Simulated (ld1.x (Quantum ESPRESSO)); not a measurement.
**Building the ultrasoft potential for chromium (Cr) (LDA (PZ), scalar-relativistic).**

```
Element                 : Cr (Z = 24)
Generator               : ld1.x (Quantum ESPRESSO) 7.5
Type                    : ultrasoft
Functional              : LDA (PZ)
Relativity              : scalar-relativistic
Frozen core             : [Ar]
Valence charge          : 6
Reference configuration : 3d5 4s1 4p0
Partial waves           : 4s (bound): rcut 2.00, rcutus 2.40 bohr; 4s channel at 3.55 Ry: rcut 2.00, rcutus 2.40 bohr; 4p (bound, empty): rcut 2.55, rcutus 3.10 bohr; 4p channel at 3.35 Ry: rcut 2.55, rcutus 3.10 bohr; 3d (bound): rcut 1.15, rcutus 1.35 bohr; 3d channel at 0.55 Ry: rcut 1.15, rcutus 1.35 bohr
Local potential         : all-electron potential smoothed inside 1.70 bohr (lloc = -1)
Core correction         : a·sin(br)/r model core, default radius (core density twice the valence density)
Augmentation charge     : PSQ, inside the norm-conserving radii
```

All-electron outer shells of the reference configuration (LDA (PZ), scalar-relativistic, ld1.x):

```
shell  level (eV)  outermost node (bohr)  outermost maximum (bohr)
   3s      -73.56                   0.36                      0.78
   3p      -45.35                   0.33                      0.80
   4s       -4.20                   1.12                      2.74
   3d       -3.13                      –                      0.84
   4p       -1.08                   1.25                      3.85
```

(1) Does this generation succeed?

## Answers

(1) No. ld1.x (Quantum ESPRESSO) 7.5 stopped with "chargeps: negative rho": the spherical valence density built from the smooth waves and the augmentation charge turned negative at some radius.

The calculation behind this lasted 0.16 s of wall time on one thread (processor not recorded).
